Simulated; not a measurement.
System: CH$_{3}$I$_{2}$Si (charge 0, doublet). It need not be the lowest isomer of its formula. 
Structure (B3LYP-D3(BJ)/def2-TZVP minimum search):
```xyz
7

C     -2.5572    -0.2363    -0.1983
Si    -0.7695    -0.0419    -0.7493
I      0.5229    -2.0036     0.0267
I      0.1344     2.0569     0.1986
H     -2.6045    -0.2869     0.8910
H     -3.1434     0.6177    -0.5403
H     -2.9738    -1.1541    -0.6153
```
Charge 0, spin multiplicity 2.

Dipole moments at this geometry, in debye (magnitudes).

| level | program | dipole (D) |
|---|---|---|
| SVWN5/def2-TZVPD | unnamed code | 1.81 |
| revPBE/def2-TZVPD | unnamed code | 1.73 |
| r2SCAN/def2-TZVPD | unnamed code | 1.83 |
| B97M-V/def2-TZVPD | unnamed code | 1.71 |
| PBE0/def2-TZVPD | unnamed code | ? |
| r2SCANh/def2-TZVPD | unnamed code | 1.86 |
| r2SCAN0/def2-TZVPD | unnamed code | 1.90 |
| HSE06/def2-TZVPD | unnamed code | 1.84 |
| CAM-B3LYP/def2-TZVPD | unnamed code | 1.87 |
| LC-wPBE/def2-TZVPD | unnamed code | 1.90 |
| wB97M-V/def2-TZVPD | unnamed code | 1.88 |
| wB97X-V/def2-TZVPD | unnamed code | 1.88 |
| CCSD(T)/def2-SVPD | unnamed code | ? |

**Question.** Fill in the missing entries.

**Answer.** 
- PBE0/def2-TZVPD, dipole (D): 1.84
- CCSD(T)/def2-SVPD, dipole (D): 1.68
